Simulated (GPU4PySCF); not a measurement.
Pt(MeCp)(Me)3 (C9H16Pt), SMILES C[c-]1cccc1.[CH3][Pt+]([CH3])[CH3] (of its parts, which are bonded in the computed structure), neutral, multiplicity 1.

Coordinates come from a B3LYP-D3(BJ)/def2-TZVP optimisation. The multiplicity is an assumed one; no other spin state was optimised. The isomer is the one that the SMILES or the coordinates give; other isomers of the formula were not compared. The def2 effective core potentials stand for the cores of Pt; spin–orbit coupling is left out.

Method: TDA-PBE/def2-SVPD (GPU4PySCF).

Vertical excitations. 

```tsv
state	energy (eV)	λ (nm)	f	main pairs
S1	3.90	318	0.000	HOMO−1→LUMO 62 %, HOMO→LUMO+1 36 %
S2	4.13	300	0.002	HOMO→LUMO 54 %, HOMO−1→LUMO+1 43 %
S3	4.16	298	0.002	HOMO→LUMO+1 61 %, HOMO−1→LUMO 36 %
S4	4.59	270	0.163	HOMO−1→LUMO+1 44 %, HOMO→LUMO 33 %, HOMO−3→LUMO 8 %
S5	4.84	256	0.001	HOMO−2→LUMO 96 %
S6	4.90	253	0.000	HOMO−2→LUMO+1 97 %
S7	5.08	244	0.013	HOMO→LUMO+2 94 %
S8	5.12	242	0.004	HOMO−1→LUMO+2 97 %
S9	5.42	229	0.000	HOMO−3→LUMO+1 49 %, HOMO−4→LUMO 45 %
S10	5.54	224	0.002	HOMO−1→LUMO+3 38 %, HOMO→LUMO+4 26 %, HOMO−4→LUMO 20 %
S11	5.57	222	0.015	HOMO→LUMO+3 33 %, HOMO−4→LUMO+1 33 %, HOMO−3→LUMO 16 %
S12	5.61	221	0.002	HOMO→LUMO+5 91 %
T1	3.55	349	0	HOMO→LUMO 89 %
T2	3.66	339	0	HOMO→LUMO+1 62 %, HOMO−1→LUMO 37 %
T3	3.70	335	0	HOMO−1→LUMO+1 87 %
T4	3.76	330	0	HOMO−1→LUMO 61 %, HOMO→LUMO+1 35 %
```
Triplets are in the Tamm–Dancoff approximation.
